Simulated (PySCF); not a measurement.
Job file and geometry (Å, from GFN2-xTB) of an NMR shielding run on `InChI=1S/C5H8GeO3/c6-5(8)9-4(7)3-1-2-3/h3H,1-2H2,6H3`, GIAO PBE0/pcSseg-1 NMR shielding, non-relativistic, gas phase (PySCF 2.14.0, density-fitted response routines); density fitting, a coarse starting grid and PySCF grid level 2 are the driver's defaults:

```
$ OMP_NUM_THREADS=1 python probes_run.py task.json out

{"job": {"kind": "nmr", "xc": "PBE0", "basis": "pcSseg-1"}, "charge": 0, "multiplicity": 1}
O      2.029395     1.587289     1.670069
C      2.001287     0.820559     0.763532
Ge     3.479538     0.283680    -0.443610
O      0.905584     0.141345     0.317131
C     -0.341662     0.191862     0.932076
O     -0.534537     0.668733     2.007155
C     -1.343452    -0.437241     0.052361
C     -2.526144    -1.108493     0.713126
C     -2.720691     0.190547     0.025267
H      3.804019    -1.154935    -0.214406
H      3.019687     0.408023    -1.858498
H      4.695625     1.114983    -0.219218
H     -0.943936    -0.853877    -0.861334
H     -2.534175    -1.115207     1.792333
H     -2.903081    -2.009082     0.254006
H     -3.231988     0.213738    -0.924574
H     -2.862466     1.070108     0.634137
```

Q: What does the program print?

A: 
```
coarse grid: 68632 points
cycle   1  E = -2496.7063011906  dE =  1.056e+00  |g| = 1.417e+00  |ddm| = 3.878e+00
cycle   2  E = -2495.7037041795  dE =  1.003e+00  |g| = 2.678e+00  |ddm| = 2.545e+00
cycle   3  E = -2496.9396119579  dE = -1.236e+00  |g| = 5.757e-01  |ddm| = 2.105e+00
cycle   4  E = -2496.9937172573  dE = -5.411e-02  |g| = 1.634e-01  |ddm| = 4.202e-01
cycle   5  E = -2496.9977029741  dE = -3.986e-03  |g| = 5.054e-02  |ddm| = 1.026e-01
cycle   6  E = -2496.9980876916  dE = -3.847e-04  |g| = 1.173e-02  |ddm| = 3.340e-02
cycle   7  E = -2496.9981110433  dE = -2.335e-05  |g| = 3.546e-03  |ddm| = 1.052e-02
cycle   8  E = -2496.9981129584  dE = -1.915e-06  |g| = 1.601e-03  |ddm| = 3.035e-03
final grid: 145680 points
cycle   9  E = -2496.9981446769  dE =  1.159e-06  |g| = 3.074e-03  |ddm| = 2.971e-03
cycle  10  E = -2496.9981395874  dE =  5.089e-06  |g| = 6.175e-03  |ddm| = 4.987e-03
cycle  11  E = -2496.9981463094  dE = -6.722e-06  |g| = 4.008e-04  |ddm| = 3.411e-03
cycle  12  E = -2496.9981463362  dE = -2.687e-08  |g| = 6.677e-05  |ddm| = 2.573e-04
cycle  13  E = -2496.9981463370  dE = -7.435e-10  |g| = 1.201e-05  |ddm| = 5.037e-05
converged SCF energy = -2496.9981463370

GIAO shielding tensors (ppm)
atom      isotropic    diamagn.    paramagn.     s11        s22        s33       span
  0 O     -225.744     401.377    -627.121   -663.300   -274.055    260.125    923.425
  1 C        9.962     248.166    -238.204   -109.267     58.497     80.657    189.924
  2 Ge    1605.156    2753.781   -1148.625   1507.635   1620.003   1687.831    180.196
  3 O       -8.381     409.843    -418.224   -274.005    107.840    141.021    415.026
  4 C       11.240     249.320    -238.080   -105.891     55.907     83.704    189.595
  5 O     -108.721     401.905    -510.626   -412.376   -229.602    315.814    728.189
  6 C      170.953     246.992     -76.039    136.298    150.269    226.293     89.996
  7 C      174.044     254.410     -80.366    145.545    174.839    201.747     56.201
  8 C      172.913     252.879     -79.966    143.300    174.578    200.861     57.561
  9 H       27.751      28.119      -0.368     21.392     23.406     38.453     17.061
 10 H       27.758      28.700      -0.942     21.046     23.863     38.364     17.318
 11 H       28.041      27.114       0.927     21.380     22.778     39.966     18.586
 12 H       30.219      33.318      -3.098     23.087     29.484     38.088     15.001
 13 H       30.538      30.963      -0.425     25.206     27.735     38.673     13.467
 14 H       30.755      30.209       0.547     25.258     26.241     40.767     15.508
 15 H       30.730      30.290       0.439     25.280     26.209     40.701     15.421
 16 H       30.603      30.967      -0.365     25.395     27.758     38.656     13.261
```

Relativistic effects, spin–orbit coupling among them, are left out; they matter for Ge and for the light atoms bonded to it.

Size and cost of the density-fitted run: 217 basis functions, 83 s wall time on 1 thread of an Arm Neoverse N1, shared host; peak memory 1.1 GiB.
